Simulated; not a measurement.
All-electron atom: the dubnium ion Db+ in [Rn] 5f13 6d2 7s2 7p1 (not the ground configuration). All-electron calculation, Dirac Kohn-Sham, PBEsol, spin-unpolarised, spherical densities, point nucleus; open shells fill j = l - 1/2 first. Program: a radial shooting solver on a logarithmic mesh with Libxc functionals.

Spin-orbit splittings of the eigenvalues, e(l+1/2) - e(l-1/2), with zeta = 2 splitting/(2l+1) and mean radii in bohr:

| shell | occ. | splitting (eV) | zeta (eV) | <r> j=l-1/2 | <r> j=l+1/2 |
|---|---|---|---|---|---|
| 2p | 6 | 7589 | 5060 | 0.03590 | 0.04811 |
| 3p | 6 | 1808 | 1206 | 0.1111 | 0.1329 |
| 3d | 10 | 331.7 | 132.7 | 0.1136 | 0.1198 |
| 4p | 6 | 501.7 | 334.5 | 0.2531 | 0.2938 |
| 4d | 10 | 85.85 | 34.34 | 0.2862 | 0.2975 |
| 4f | 14 | 24.52 | 7.007 | 0.2782 | 0.2835 |
| 5p | 6 | 136.2 | 90.77 | 0.5278 | 0.6113 |
| 5d | 10 | 19.83 | 7.932 | 0.6583 | 0.6853 |
| 5f | 13 | 3.458 | 0.9880 | 0.8699 | 0.8934 |
| 6p | 6 | 24.08 | 16.05 | 1.200 | 1.448 |
| 6d | 2 | 1.660 | 0.6638 | 2.037 | 2.172 |
| 7p | 1 | 2.480 | 1.653 | 3.334 | 4.032 |

Time and hardware: the calculation behind this took 0.28 s of wall time on one thread (processor not recorded).
